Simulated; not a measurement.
# Nudged elastic band run: F$_{4}$H$_{3}$HfN

input.yaml

```yaml
crystal:
  periodic: [false, false, false]
  atoms:
    - { symbol: Hf, position_ang: [-0.158465, -0.010954, -1.115783] }
    - { symbol: "N", position_ang: [0.187948, 0.012773, 1.323669] }
    - { symbol: F, position_ang: [-0.429313, -0.029588, -3.030916] }
    - { symbol: F, position_ang: [-1.505692, -1.296533, -0.56658] }
    - { symbol: F, position_ang: [-0.520221, 1.858502, -0.73658] }
    - { symbol: H, position_ang: [0.991965, 0.591582, 1.605911] }
    - { symbol: F, position_ang: [1.694159, -0.584691, -1.027141] }
    - { symbol: H, position_ang: [0.363661, -0.925671, 1.710359] }
    - { symbol: H, position_ang: [-0.62404, 0.384481, 1.83706] }
basis:
  gaussian: { orbitals: def2-SVP }
hamiltonian:
  xc: revpbe
  dispersion: d4
neb:
  order_check: false
  images: 7
  f_tol: 0.05
  max_iterations: 60
  optimiser: lbfgs
  climbing: immediate
  final_atoms:
    - { symbol: Hf, position_ang: [-0.2408026, 0.47813904, -0.99532393] }
    - { symbol: "N", position_ang: [0.28717334, -0.57014628, 1.18652441] }
    - { symbol: F, position_ang: [0.01942022, -1.36233438, -1.55663931] }
    - { symbol: F, position_ang: [-1.87168242, 0.88115603, -0.0217178] }
    - { symbol: F, position_ang: [-0.65290314, 1.29590481, -2.69872104] }
    - { symbol: H, position_ang: [1.12270921, -0.15933645, 1.62717765] }
    - { symbol: F, position_ang: [1.34681066, 1.48524221, -0.51026272] }
    - { symbol: H, position_ang: [0.46939214, -1.58052407, 1.1027838] }
    - { symbol: H, position_ang: [-0.4801154, -0.46819992, 1.86617794] }
  initial_path:
    images:
      - { positions_ang: [[-0.158465, -0.010954, -1.115783], [0.187948, 0.012773, 1.323669], [-0.429313, -0.029588, -3.030916], [-1.505692, -1.296533, -0.56658], [-0.520221, 1.858502, -0.73658], [0.991965, 0.591582, 1.605911], [1.694159, -0.584691, -1.027141], [0.363661, -0.925671, 1.710359], [-0.62404, 0.384481, 1.83706]] }
      - { positions_ang: [[-0.27131468, 0.03311171, -1.10192405], [0.19842566, -0.10435849, 1.34184652], [-0.2886003, -0.27015398, -2.84623722], [-1.72851119, -1.04866879, -0.67126854], [-0.57677301, 1.86687212, -0.97690753], [1.053683, 0.50217697, 1.41799717], [1.68276654, -0.22723623, -0.79713861], [0.41345488, -1.03989479, 1.69212973], [-0.48312891, 0.28805246, 1.94150151]] }
      - { positions_ang: [[-0.38416436, 0.07717742, -1.0880651], [0.20890333, -0.22148998, 1.36002405], [-0.1478876, -0.51071995, -2.66155843], [-1.95133038, -0.80080457, -0.77595708], [-0.63332502, 1.87524223, -1.21723506], [1.115401, 0.41277195, 1.23008334], [1.67137408, 0.13021854, -0.56713621], [0.46324875, -1.15411857, 1.67390047], [-0.34221781, 0.19162393, 2.04594302]] }
      - { positions_ang: [[-0.49701404, 0.12124314, -1.07420615], [0.21938099, -0.33862147, 1.37820157], [-0.00717489, -0.75128593, -2.47687965], [-2.17414956, -0.55294036, -0.88064562], [-0.68987703, 1.88361235, -1.45756259], [1.177119, 0.32336692, 1.04216952], [1.65998162, 0.48767331, -0.33713382], [0.51304263, -1.26834236, 1.6556712], [-0.20130672, 0.09519539, 2.15038453]] }
      - { positions_ang: [[-0.60986372, 0.16530885, -1.06034719], [0.22985866, -0.45575296, 1.39637909], [0.13353781, -0.9918519, -2.29220086], [-2.39696875, -0.30507614, -0.98533415], [-0.74642904, 1.89198246, -1.69789012], [1.238837, 0.23396189, 0.85425569], [1.64858916, 0.84512808, -0.10713142], [0.5628365, -1.38256614, 1.63744194], [-0.06039562, -0.00123314, 2.25482604]] }
      - { positions_ang: [[-0.51759844, 0.2435164, -1.04409138], [0.24418733, -0.48435129, 1.34391542], [0.10500841, -1.08447252, -2.10831048], [-2.26564717, -0.0085181, -0.74443007], [-0.72304756, 1.74296305, -1.94809785], [1.20980506, 0.13563731, 1.04748618], [1.57314454, 1.00515661, -0.20791424], [0.53947541, -1.43205562, 1.5037774], [-0.16532557, -0.11797484, 2.15766401]] }
      - { positions_ang: [[-0.42533316, 0.32172394, -1.02783556], [0.258516, -0.51294962, 1.29145175], [0.07647901, -1.17709314, -1.92442009], [-2.13432559, 0.28803995, -0.50352598], [-0.69966609, 1.59394364, -2.19830558], [1.18077311, 0.03731272, 1.24071667], [1.49769991, 1.16518514, -0.30869707], [0.51611432, -1.48154511, 1.37011287], [-0.27025551, -0.23471653, 2.06050199]] }
      - { positions_ang: [[-0.33306788, 0.39993149, -1.01157975], [0.27284467, -0.54154795, 1.23898808], [0.04794962, -1.26971376, -1.7405297], [-2.00300401, 0.58459799, -0.26262189], [-0.67628461, 1.44492422, -2.44851331], [1.15174116, -0.06101187, 1.43394716], [1.42225529, 1.32521367, -0.40947989], [0.49275323, -1.53103459, 1.23644833], [-0.37518546, -0.35145822, 1.96333996]] }
      - { positions_ang: [[-0.2408026, 0.47813904, -0.99532393], [0.28717334, -0.57014628, 1.18652441], [0.01942022, -1.36233438, -1.55663931], [-1.87168242, 0.88115603, -0.0217178], [-0.65290314, 1.29590481, -2.69872104], [1.12270921, -0.15933645, 1.62717765], [1.34681066, 1.48524221, -0.51026272], [0.46939214, -1.58052407, 1.1027838], [-0.4801154, -0.46819992, 1.86617794]] }
```

Launched with:

```bash
$ dft run input.yaml --threads 2 --pin off --max-ram 3072MiB --backend cpu --events-out ev --progress --plain --runs-dir out
```

Output, in part (warnings, iteration lines):

```
NEB end point (image 0): max|allowed force component| = 2.044e-2 eV/Å (the criterion of neb.relax_end_points is 1.000e-2)
NEB end point (image 8): max|allowed force component| = 4.731e-3 eV/Å (the criterion of neb.relax_end_points is 1.000e-2)
NEB iter   1: max|band force component| = 1.003e1 eV/Å  barrier→ = 2.8158 eV  barrier← = 2.8025 eV  CI = image 3  Δτ_max = 0.1620 Å  (262 SCF iters)
NEB iter   2: max|band force component| = 2.235e0 eV/Å  barrier→ = 2.0233 eV  barrier← = 2.0100 eV  CI = image 4  Δτ_max = 0.0407 Å  (250 SCF iters)
NEB iter   3: max|band force component| = 1.384e0 eV/Å  barrier→ = 1.8356 eV  barrier← = 1.8223 eV  CI = image 4  Δτ_max = 0.0671 Å  (221 SCF iters)
NEB iter   4: max|band force component| = 1.299e0 eV/Å  barrier→ = 1.5263 eV  barrier← = 1.5131 eV  CI = image 4  Δτ_max = 0.0985 Å  (233 SCF iters)
NEB iter   5: max|band force component| = 1.317e0 eV/Å  barrier→ = 1.1879 eV  barrier← = 1.1747 eV  CI = image 4  Δτ_max = 0.0253 Å  (224 SCF iters)
NEB iter   6: max|band force component| = 1.050e0 eV/Å  barrier→ = 1.0841 eV  barrier← = 1.0708 eV  CI = image 4  Δτ_max = 0.0266 Å  (212 SCF iters)
NEB iter   7: max|band force component| = 8.940e-1 eV/Å  barrier→ = 1.0047 eV  barrier← = 0.9914 eV  CI = image 4  Δτ_max = 0.0770 Å  (214 SCF iters)
NEB iter   8: max|band force component| = 9.721e-1 eV/Å  barrier→ = 0.8498 eV  barrier← = 0.8366 eV  CI = image 4  Δτ_max = 0.0142 Å  (215 SCF iters)
NEB iter   9: max|band force component| = 5.565e-1 eV/Å  barrier→ = 0.8148 eV  barrier← = 0.8015 eV  CI = image 4  Δτ_max = 0.0212 Å  (213 SCF iters)
NEB iter  10: max|band force component| = 5.548e-1 eV/Å  barrier→ = 0.7746 eV  barrier← = 0.7613 eV  CI = image 4  Δτ_max = 0.0494 Å  (214 SCF iters)
NEB iter  11: max|band force component| = 7.730e-1 eV/Å  barrier→ = 0.7055 eV  barrier← = 0.6922 eV  CI = image 4  Δτ_max = 0.0126 Å  (210 SCF iters)
NEB iter  12: max|band force component| = 4.635e-1 eV/Å  barrier→ = 0.6790 eV  barrier← = 0.6657 eV  CI = image 4  Δτ_max = 0.0149 Å  (209 SCF iters)
NEB iter  13: max|band force component| = 4.600e-1 eV/Å  barrier→ = 0.6628 eV  barrier← = 0.6495 eV  CI = image 4  Δτ_max = 0.0421 Å  (216 SCF iters)
NEB iter  14: max|band force component| = 6.805e-1 eV/Å  barrier→ = 0.6262 eV  barrier← = 0.6129 eV  CI = image 4  Δτ_max = 0.0098 Å  (210 SCF iters)
NEB iter  15: max|band force component| = 4.354e-1 eV/Å  barrier→ = 0.6086 eV  barrier← = 0.5953 eV  CI = image 4  Δτ_max = 0.0162 Å  (214 SCF iters)
NEB iter  16: max|band force component| = 4.156e-1 eV/Å  barrier→ = 0.5918 eV  barrier← = 0.5785 eV  CI = image 4  Δτ_max = 0.0440 Å  (215 SCF iters)
NEB iter  17: max|band force component| = 5.581e-1 eV/Å  barrier→ = 0.5577 eV  barrier← = 0.5444 eV  CI = image 4  Δτ_max = 0.0093 Å  (209 SCF iters)
NEB iter  18: max|band force component| = 3.684e-1 eV/Å  barrier→ = 0.5397 eV  barrier← = 0.5264 eV  CI = image 4  Δτ_max = 0.0136 Å  (214 SCF iters)
NEB iter  19: max|band force component| = 3.716e-1 eV/Å  barrier→ = 0.5287 eV  barrier← = 0.5154 eV  CI = image 4  Δτ_max = 0.0058 Å  (217 SCF iters)
NEB iter  20: max|band force component| = 3.654e-1 eV/Å  barrier→ = 0.5221 eV  barrier← = 0.5088 eV  CI = image 4  Δτ_max = 0.0481 Å  (217 SCF iters)
NEB iter  21: max|band force component| = 4.968e-1 eV/Å  barrier→ = 0.4871 eV  barrier← = 0.4738 eV  CI = image 4  Δτ_max = 0.0074 Å  (210 SCF iters)
NEB iter  22: max|band force component| = 3.384e-1 eV/Å  barrier→ = 0.4753 eV  barrier← = 0.4620 eV  CI = image 4  Δτ_max = 0.0127 Å  (218 SCF iters)
NEB iter  23: max|band force component| = 3.295e-1 eV/Å  barrier→ = 0.4658 eV  barrier← = 0.4525 eV  CI = image 4  Δτ_max = 0.0413 Å  (218 SCF iters)
NEB iter  24: max|band force component| = 6.194e-1 eV/Å  barrier→ = 0.4434 eV  barrier← = 0.4302 eV  CI = image 4  Δτ_max = 0.0094 Å  (209 SCF iters)
NEB iter  25: max|band force component| = 2.825e-1 eV/Å  barrier→ = 0.4305 eV  barrier← = 0.4172 eV  CI = image 4  Δτ_max = 0.0096 Å  (217 SCF iters)
NEB iter  26: max|band force component| = 2.802e-1 eV/Å  barrier→ = 0.4231 eV  barrier← = 0.4098 eV  CI = image 4  Δτ_max = 0.0301 Å  (216 SCF iters)
NEB iter  27: max|band force component| = 4.249e-1 eV/Å  barrier→ = 0.4080 eV  barrier← = 0.3947 eV  CI = image 4  Δτ_max = 0.0073 Å  (210 SCF iters)
NEB iter  28: max|band force component| = 2.676e-1 eV/Å  barrier→ = 0.3985 eV  barrier← = 0.3853 eV  CI = image 4  Δτ_max = 0.0098 Å  (216 SCF iters)
NEB iter  29: max|band force component| = 2.514e-1 eV/Å  barrier→ = 0.3924 eV  barrier← = 0.3791 eV  CI = image 4  Δτ_max = 0.0289 Å  (216 SCF iters)
NEB iter  30: max|band force component| = 4.371e-1 eV/Å  barrier→ = 0.3805 eV  barrier← = 0.3672 eV  CI = image 4  Δτ_max = 0.0081 Å  (210 SCF iters)
NEB iter  31: max|band force component| = 2.146e-1 eV/Å  barrier→ = 0.3716 eV  barrier← = 0.3583 eV  CI = image 4  Δτ_max = 0.0079 Å  (217 SCF iters)
NEB iter  32: max|band force component| = 2.191e-1 eV/Å  barrier→ = 0.3667 eV  barrier← = 0.3534 eV  CI = image 4  Δτ_max = 0.0039 Å  (217 SCF iters)
NEB iter  33: max|band force component| = 2.172e-1 eV/Å  barrier→ = 0.3639 eV  barrier← = 0.3506 eV  CI = image 4  Δτ_max = 0.0321 Å  (219 SCF iters)
NEB iter  34: max|band force component| = 3.335e-1 eV/Å  barrier→ = 0.3504 eV  barrier← = 0.3371 eV  CI = image 4  Δτ_max = 0.0064 Å  (209 SCF iters)
NEB iter  35: max|band force component| = 1.822e-1 eV/Å  barrier→ = 0.3444 eV  barrier← = 0.3311 eV  CI = image 4  Δτ_max = 0.0071 Å  (217 SCF iters)
NEB iter  36: max|band force component| = 1.828e-1 eV/Å  barrier→ = 0.3405 eV  barrier← = 0.3272 eV  CI = image 4  Δτ_max = 0.0033 Å  (217 SCF iters)
NEB iter  37: max|band force component| = 1.802e-1 eV/Å  barrier→ = 0.3384 eV  barrier← = 0.3251 eV  CI = image 4  Δτ_max = 0.0277 Å  (221 SCF iters)
NEB iter  38: max|band force component| = 2.882e-1 eV/Å  barrier→ = 0.3281 eV  barrier← = 0.3148 eV  CI = image 4  Δτ_max = 0.0055 Å  (210 SCF iters)
NEB iter  39: max|band force component| = 1.476e-1 eV/Å  barrier→ = 0.3235 eV  barrier← = 0.3102 eV  CI = image 4  Δτ_max = 0.0059 Å  (217 SCF iters)
NEB iter  40: max|band force component| = 1.497e-1 eV/Å  barrier→ = 0.3206 eV  barrier← = 0.3073 eV  CI = image 4  Δτ_max = 0.0027 Å  (216 SCF iters)
NEB iter  41: max|band force component| = 1.474e-1 eV/Å  barrier→ = 0.3191 eV  barrier← = 0.3058 eV  CI = image 4  Δτ_max = 0.0230 Å  (221 SCF iters)
NEB iter  42: max|band force component| = 2.488e-1 eV/Å  barrier→ = 0.3116 eV  barrier← = 0.2983 eV  CI = image 4  Δτ_max = 0.0048 Å  (211 SCF iters)
NEB iter  43: max|band force component| = 1.195e-1 eV/Å  barrier→ = 0.3081 eV  barrier← = 0.2949 eV  CI = image 4  Δτ_max = 0.0049 Å  (220 SCF iters)
NEB iter  44: max|band force component| = 1.314e-1 eV/Å  barrier→ = 0.3061 eV  barrier← = 0.2928 eV  CI = image 4  Δτ_max = 0.0022 Å  (219 SCF iters)
NEB iter  45: max|band force component| = 1.226e-1 eV/Å  barrier→ = 0.3049 eV  barrier← = 0.2917 eV  CI = image 4  Δτ_max = 0.0191 Å  (222 SCF iters)
NEB iter  46: max|band force component| = 2.163e-1 eV/Å  barrier→ = 0.2996 eV  barrier← = 0.2863 eV  CI = image 4  Δτ_max = 0.0041 Å  (209 SCF iters)
NEB iter  47: max|band force component| = 1.066e-1 eV/Å  barrier→ = 0.2970 eV  barrier← = 0.2837 eV  CI = image 4  Δτ_max = 0.0041 Å  (219 SCF iters)
NEB iter  48: max|band force component| = 1.195e-1 eV/Å  barrier→ = 0.2955 eV  barrier← = 0.2822 eV  CI = image 4  Δτ_max = 0.0019 Å  (220 SCF iters)
NEB iter  49: max|band force component| = 1.108e-1 eV/Å  barrier→ = 0.2946 eV  barrier← = 0.2814 eV  CI = image 4  Δτ_max = 0.0159 Å  (222 SCF iters)
NEB iter  50: max|band force component| = 1.892e-1 eV/Å  barrier→ = 0.2909 eV  barrier← = 0.2776 eV  CI = image 4  Δτ_max = 0.0036 Å  (211 SCF iters)
NEB iter  51: max|band force component| = 9.516e-2 eV/Å  barrier→ = 0.2889 eV  barrier← = 0.2756 eV  CI = image 4  Δτ_max = 0.0034 Å  (219 SCF iters)
NEB iter  52: max|band force component| = 1.080e-1 eV/Å  barrier→ = 0.2878 eV  barrier← = 0.2745 eV  CI = image 4  Δτ_max = 0.0017 Å  (219 SCF iters)
NEB iter  53: max|band force component| = 9.935e-2 eV/Å  barrier→ = 0.2872 eV  barrier← = 0.2739 eV  CI = image 4  Δτ_max = 0.0134 Å  (223 SCF iters)
NEB iter  54: max|band force component| = 1.666e-1 eV/Å  barrier→ = 0.2846 eV  barrier← = 0.2713 eV  CI = image 4  Δτ_max = 0.0032 Å  (211 SCF iters)
NEB iter  55: max|band force component| = 8.435e-2 eV/Å  barrier→ = 0.2830 eV  barrier← = 0.2697 eV  CI = image 4  Δτ_max = 0.0029 Å  (219 SCF iters)
NEB iter  56: max|band force component| = 9.690e-2 eV/Å  barrier→ = 0.2823 eV  barrier← = 0.2690 eV  CI = image 4  Δτ_max = 0.0015 Å  (220 SCF iters)
NEB iter  57: max|band force component| = 8.855e-2 eV/Å  barrier→ = 0.2818 eV  barrier← = 0.2685 eV  CI = image 4  Δτ_max = 0.0119 Å  (224 SCF iters)
NEB iter  58: max|band force component| = 1.476e-1 eV/Å  barrier→ = 0.2801 eV  barrier← = 0.2668 eV  CI = image 4  Δτ_max = 0.0028 Å  (211 SCF iters)
NEB iter  59: max|band force component| = 7.433e-2 eV/Å  barrier→ = 0.2788 eV  barrier← = 0.2656 eV  CI = image 4  Δτ_max = 0.0026 Å  (221 SCF iters)
NEB iter  60: max|band force component| = 8.652e-2 eV/Å  barrier→ = 0.2783 eV  barrier← = 0.2650 eV  CI = image 4  Δτ_max = 0.0013 Å  (221 SCF iters)
Error: NEB band did not converge after 60 iterations: max|band force component| = 8.65e-2 eV/Å (threshold 5.0e-2); raise `neb.max_iterations` in a new run, which can start from the last band evaluated (`neb.initial_path`, with `crystal.atoms` and `neb.final_atoms` set to its first and last images), …
```

The run ended unconverged. The band didn't meet its force threshold, so its energies are provisional: the largest band force was still 0.09 eV/Å, and over the last iterations the top stayed at 0.28 eV.

Final band:

```tsv
image	path coordinate (Å)	energy (kJ/mol)
0	0.00	0.0
1	0.72	6.9
2	1.44	18.9
3	2.16	26.6
4	2.87	26.9
5	3.42	21.2
6	3.98	12.3
7	4.53	4.2
8	5.08	1.3
```

Time of the run: 16 min on 2 threads of Intel(R) Xeon(R) Platinum 8488C (Sapphire Rapids), on a shared host, peak memory 0.18 GiB.
